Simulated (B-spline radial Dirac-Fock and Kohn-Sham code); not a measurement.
The computed values come from a radial B-spline solver: Dirac-Hartree-Slater photoionisation with all multipoles and Dirac-Fock thresholds. Kinetic energies are from the vacuum level. Open shells are spread statistically over j, without multiplet splitting. Without correlation, outer binding energies are uncertain by a few eV, most for open f shells.

Question: A free atom or ion in its tabulated ground configuration is ionised with 732 eV photons and gives these photoelectron lines. Identify it and assign the lines.

| kinetic energy (eV) | relative cross section |
| --- | --- |
| 39.72 | 66.4 |
| 57.65 | 100.0 |
| 175.2 | 1.3 |
| 259.5 | 0.93 |
| 355.9 | 5.1 |
| 482.3 | 4.3 |
| 496.9 | 7.2 |
| 611.3 | 0.25 |
| 631.3 | 1.1 |
| 635.1 | 5.1 |
| 637.4 | 6.8 |

Answer: Fm⁶⁺, [Rn] 5f8. Binding energies are hν less the kinetic energy: 4f5/2 692.3 eV, 4f7/2 674.4 eV, 5s 556.8 eV, 5p1/2 472.5 eV, 5p3/2 376.1 eV, 5d3/2 249.7 eV, 5d5/2 235.1 eV, 6p1/2 120.7 eV, 6p3/2 100.7 eV, 5f5/2 96.95 eV, 5f7/2 94.55 eV.

Question: A free atom or ion in its tabulated ground configuration is ionised with 6620 eV photons and gives these photoelectron lines. Identify it and assign the lines.

```
kinetic energy (eV)  relative cross section
             3647.1                   100.0
             6029.1                     8.3
             6054.9                    0.15
             6056.6                    0.30
```

Answer: S¹¹⁺, [He] 2s2 2p1. Binding energies are hν less the kinetic energy: 1s 2972.9 eV, 2s 590.9 eV, 2p1/2 565.1 eV, 2p3/2 563.4 eV.

Question: A free atom or ion in its tabulated ground configuration is ionised with 1850 eV photons and gives these photoelectron lines. Identify it and assign the lines.

| kinetic energy (eV) | relative cross section |
| --- | --- |
| 127.0 | 69.0 |
| 181.6 | 100.0 |
| 1301.1 | 3.0 |
| 1398.8 | 3.6 |
| 1457.1 | 8.1 |
| 1617.6 | 9.1 |
| 1628.3 | 13.0 |
| 1773.6 | 0.55 |
| 1803.9 | 0.54 |
| 1811.6 | 1.1 |
| 1827.7 | 3.6 |
| 1829.3 | 4.6 |
| 1843.8 | 0.048 |

Answer: Hf, [Xe] 4f14 5d2 6s2. Binding energies are hν less the kinetic energy: 3d3/2 1723.0 eV, 3d5/2 1668.4 eV, 4s 548.9 eV, 4p1/2 451.2 eV, 4p3/2 392.9 eV, 4d3/2 232.4 eV, 4d5/2 221.7 eV, 5s 76.37 eV, 5p1/2 46.09 eV, 5p3/2 38.36 eV, 4f5/2 22.32 eV, 4f7/2 20.66 eV, 6s 6.19 eV.

Question: A free atom or ion in its tabulated ground configuration is ionised with 3910 eV photons and gives these photoelectron lines. Identify it and assign the lines.

```csv
kinetic energy (eV),relative cross section
930.2,100.0
3492.3,6.3
3561.6,1.1
3563.3,2.2
```

Answer: Cl⁷⁺, [He] 2s2 2p6. Binding energies are hν less the kinetic energy: 1s 2979.8 eV, 2s 417.7 eV, 2p1/2 348.4 eV, 2p3/2 346.7 eV.

Question: A free atom or ion in its tabulated ground configuration is ionised with 7170 eV photons and gives these photoelectron lines. Identify it and assign the lines.

```
kinetic energy (eV)  relative cross section
             5407.8                   100.0
             6900.4                     7.4
             6933.1                    0.22
             6933.6                    0.43
```

Answer: Al⁶⁺, [He] 2s2 2p3. Binding energies are hν less the kinetic energy: 1s 1762.2 eV, 2s 269.6 eV, 2p1/2 236.9 eV, 2p3/2 236.4 eV.

Timing: 3 of the runs behind this took 1.5 to 6 s of wall time each, on one thread of various Arm Neoverse and Intel Xeon processors. The hosts were shared with other jobs.
